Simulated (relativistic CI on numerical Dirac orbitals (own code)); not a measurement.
Inner-shell lines of Md65+

Computed by Dirac-Coulomb-Breit CI, KLI orbitals optimised for each configuration, a model potential for QED, valence Slater integrals scaled by 0.9 (own radial code, finite nucleus).

CI space (outside the closed core [Ne] 3s2 3d10 4s2 4p6): 3p6, 3p5 4d, 3p5 5s, 3p5 5d. Levels of other configurations are missing.

The table holds the strongest lines. The upper levels have an inner-shell vacancy. Auger decay, open to those above the ionisation limit, is not computed, and radiative decays to configurations outside the model are missing too. Absolute energies can be off by a few tenths of a per cent, and at this charge the scaling can make term splittings too narrow, so close lines can change order. LS names give the leading component, which can be well under half, for lower levels too. Brackets number the levels in order of energy.

```tsv
E (eV)	Upper	Lower	A (s⁻¹)	gA (s⁻¹)
4946.6	3p5 4d 3P°_1 [3]	3p6 1S_0 [1]	4.58e+13	1.37e+14
5048.3	3p5 4d 1P°_1 [8]	3p6 1S_0 [1]	4.71e+14	1.41e+15
6253.7	3p5 5s 1P°_1 [11]	3p6 1S_0 [1]	4.52e+13	1.36e+14
6453.3	3p5 4d 3D°_1 [13]	3p6 1S_0 [1]	1.76e+14	5.27e+14
6704.9	3p5 5d 3P°_1 [17]	3p6 1S_0 [1]	2.16e+13	6.47e+13
6751.8	3p5 5d 1P°_1 [21]	3p6 1S_0 [1]	2.47e+14	7.42e+14
7757.4	3p5 5s 3P°_1 [25]	3p6 1S_0 [1]	1.35e+13	4.06e+13
8210.8	3p5 5d 3D°_1 [27]	3p6 1S_0 [1]	1.10e+14	3.29e+14
```

The calculation behind this took 0.21 s of wall time on one thread (processor not recorded).
